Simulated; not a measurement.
Reactions of `CO[Si](F)(F)F`.

Gas-phase electronic energies from the program, PBE0-D4/def2-TZVP geometries. CBS: MP2 limit from def2 TZ/QZ plus the TZ coupled-cluster correction, frozen cores. This one scheme is used for every species. DFT in def2-TZVPP. For Ga outer-core shells are correlated without core-valence functions, which leaves a few kJ/mol of doubt a bond. Scalar relativity is left out up to krypton. Each species was taken in one conformer, which may not be the lowest.

```
                                                                           reaction  CCSD(T)/CBS(def2) (kcal/mol)
                   `CO[Si](F)(F)F` + `N[SiH](O)O` → `O[SiH](O)N[Si](F)(F)F` + CH₃OH                           6.9
`CO[Si](F)(F)F` + `[OH][GaH][CH2][AlH2]` → `F[Si](F)(F)[AlH2]` + `CO[CH2][GaH][OH]`                          59.2
                          `CO[Si](F)(F)F` + `C=C=CC` → `C=C=C(C)C` + `O[Si](F)(F)F`                         -16.3
                                     `CO[Si](F)(F)F` + HCl → `CCl` + `O[Si](F)(F)F`                             ?
                                  `CO[Si](F)(F)F` + CH₃SH → `CS[Si](F)(F)F` + CH₃OH                          14.0
```

(1) Fill in the missing values. (Best estimate.)

Largest T1 diagnostic: 0.014, for `[OH][GaH][CH2][AlH2]`.

Results:

(1) The calculation gave: `CO[Si](F)(F)F` + HCl → `CCl` + `O[Si](F)(F)F`: -7.3 kcal/mol.

Wall-clock times of runs on species here: PBE0-D4/def2-TZVP vibrational analysis (12 runs), 1.5 s to 4.2 min each. They ran on 2 to 4 threads of various AMD EPYC, Arm Neoverse and Intel Xeon processors (where recorded), plus one NVIDIA H100 GPU for one of the runs. Some shared hosts and GPUs; development build.
